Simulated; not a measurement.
Np LXI, configuration [Ar] 3d10 4s2 4p3. Calculated with a radial shooting solver on a logarithmic mesh with Libxc functionals: non-relativistic Kohn-Sham, LDA (Slater exchange, Perdew-Wang correlation), spin-unpolarised, spherical densities, point nucleus; relativity is left out, which matters for an element this heavy.

Unscreened Slater integrals over Kohn-Sham orbitals (cm^-1).

integral,value
"F0(4p,4p)",631650
"F2(4p,4p)",328060
"F0(4p,4s)",625390
"G1(4p,4s)",416950
"F0(4p,3d)",800950
"F2(4p,3d)",232880
"G1(4p,3d)",75040
"G3(4p,3d)",76206
"F0(4p,3p)",780170
"F2(4p,3p)",255240
"G0(4p,3p)",68040
"G2(4p,3p)",82550
"F0(4s,4s)",619880
"F0(4s,3d)",784460
"G2(4s,3d)",70260
"F0(4s,3p)",765080
"G1(4s,3p)",79613
"F0(3d,3d)",1466700
"F2(3d,3d)",758810
"F4(3d,3d)",490950
"F0(3d,3p)",1335600
"F2(3d,3p)",637120
"G1(3d,3p)",658560
"G3(3d,3p)",445720
"F0(3p,3p)",1258700
"F2(3p,3p)",634880

Derived for the open shells (J is the average intra-shell exchange parameter used in DFT+U). 4p: J = F2/5 = 65610 cm^-1.

Time and hardware: the run behind this needed 0.06 s on one thread (processor not recorded).
